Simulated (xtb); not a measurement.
C₃H₇O (SMILES C[C](C)O), doublet, geometry from GFN2-xTB, atoms displaced at random by about 0.06 Å a coordinate; xtb with GFN2-xTB.

This input is right and runs as meant.

Here is a job for xtb.
```
$ xtb mol.xyz --gfn 2 --chrg 0 --uhf 1 --ohess --json

# file mol.xyz
11

O      0.03053897     1.36984637     0.08141962
C     -0.03708341     0.00884562     0.19872099
H      1.01746175     1.77662868     0.09989500
C     -1.26325539    -0.60166438    -0.03619361
C      1.18773076    -0.86748235     0.03608270
H     -1.47043372    -0.89295565    -1.07629903
H      1.37074772    -0.70959269    -1.13426247
H     -2.05181382     0.05056311     0.42157898
H      2.19664781    -0.25692172     0.43715384
H     -1.45404638    -1.56350749     0.53637779
H      1.28988324    -1.79865524     0.29147492
```

It converges to -13.98280 Eh.

Edit:
```diff
-$ xtb mol.xyz --gfn 2 --chrg 0 --uhf 1 --ohess --json
+$ xtb mol.xyz --gfn 2 --chrg 0 --uhf 1 --ohess --iterations 3 --json
```

### Question
What happens when this is run?

### Answer
--iterations 3 is too few SCF cycles. The run doesn't converge: `-1- scf: Self consistent charge iterator did not converge`.

Edit:
```diff
-$ xtb mol.xyz --gfn 2 --chrg 0 --uhf 1 --ohess --json
+$ xtb mol.xyz --gfn 2 --chrg 0 --uhf 1 --ohess --gnf2 --json
```

### Question
Predict the outcome of the edited job.

### Answer
An option is misspelt. The program ignores the option; the run is otherwise unchanged.

Edit:
```diff
-$ xtb mol.xyz --gfn 2 --chrg 0 --uhf 1 --ohess --json
+$ xtb mol.xyz --gfn 3 --chrg 0 --uhf 1 --ohess --json
```

### Question
What happens when this is run?

### Answer
--gfn 3 names no method. The program accepts it and gives the same energy as the correct input, -13.98280 Eh, so here the slip does no harm.
